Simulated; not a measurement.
Reactions of C2H9SbSi, SMILES `[CH3][Sb]([CH3])[SiH3]`.

Calculated with an electronic-structure code (gas phase, PBE0-D4/def2-TZVP geometries, no zero-point term in ΔE). CCSD(T)/CBS is the MP2 limit (def2-TZVPP, def2-QZVPP) plus CCSD(T) − MP2 in def2-TZVPP, frozen cores. This one scheme is used for every species. DFT in def2-TZVPP. No spin–orbit coupling; open shells (•) take unrestricted orbitals. Elements past krypton have def2 core potentials. For Cd, Ga, Sb outer-core shells are correlated without core-valence functions, which leaves a few kJ/mol of doubt a bond. Scalar relativity is left out up to krypton. One conformer a species, not always the lowest.

```
                                                                                reaction  PBE-D4 (kJ/mol)  r2SCAN-D4 (kJ/mol)  CCSD(T)/CBS(def2) (kJ/mol)
`[CH3][Sb]([CH3])[SiH3]` + `O=[C](S)[GaH2]` → `[CH3][Sb]([SiH3])[SH]` + `C[C](=O)[GaH2]`              -49                 -51                         -55
                                 `[CH3][Sb]([CH3])[SiH3]` → `[CH3][SbH][CH3]` + `[SiH2]`              279                 289                         271
                                             `[CH3][Sb]([CH3])[SiH3]` → `CC[SiH2][SbH2]`                3                   2                          11
                  `[CH3][Sb]([CH3])[SiH3]` + `N=C(N)O` → `CNC(=N)O` + `[CH3][SbH][SiH3]`               42                  43                          48
                         `[CH3][Sb]([CH3])[SiH3]` + BH₃ → `[BH2][Sb]([CH3])[CH3]` + SiH₄               20                  20                          22
                         `[CH3][Sb]([CH3])[SiH3]` + NH₃ → `[CH3][Sb]([NH2])[SiH3]` + CH₄              -11                 -12                          -6
         `[CH3][Sb]([CH3])[SiH3]` + `[OH][Cd][Cl]` → `C[O][Cd][Cl]` + `[CH3][SbH][SiH3]`               79                  79                          91
    `[CH3][Sb]([CH3])[SiH3]` + `[SiH3][SiH3]` → `[CH3][SbH][CH3]` + `[SiH3][SiH2][SiH3]`               20                  21                          27
                    `[CH3][Sb]([CH3])[SiH3]` + `C=CNC` → `C=CN(C)C` + `[CH3][SbH][SiH3]`               33                  33                          38
                                `[CH3][Sb]([CH3])[SiH3]` → `[CH3][Sb][CH3]`• + `[SiH3]`•              251                 236                         263
```

Largest T1 diagnostic: 0.017, for `C[C](=O)[GaH2]`.

Wall times of runs on species here (3 to 14 atoms): PBE-D4/def2-TZVPP single point (24 runs), 0.3 to 5.5 s each on 2 to 4 threads; PBE0-D4/def2-TZVPP single point (24 runs), 0.25 to 6.5 s each on 2 to 4 threads; CCSD(T)/def2-QZVPP single point (6 runs), 2.1 to 18 s each on 2 threads; MP2/def2-QZVPP single point (18 runs), 6.5 to 54 s each on 2 to 4 threads; PBE0-D4/def2-TZVP vibrational analysis (19 runs), 0.9 s to 6.4 min each on 2 to 4 threads; CCSD(T)/def2-TZVPP single point (24 runs), 0.35 s to 9.3 min each on 2 to 4 threads. They ran on various AMD EPYC, Arm Neoverse and Intel Xeon processors (where recorded). Some hosts were shared, so the times are rough. The program was a development build.
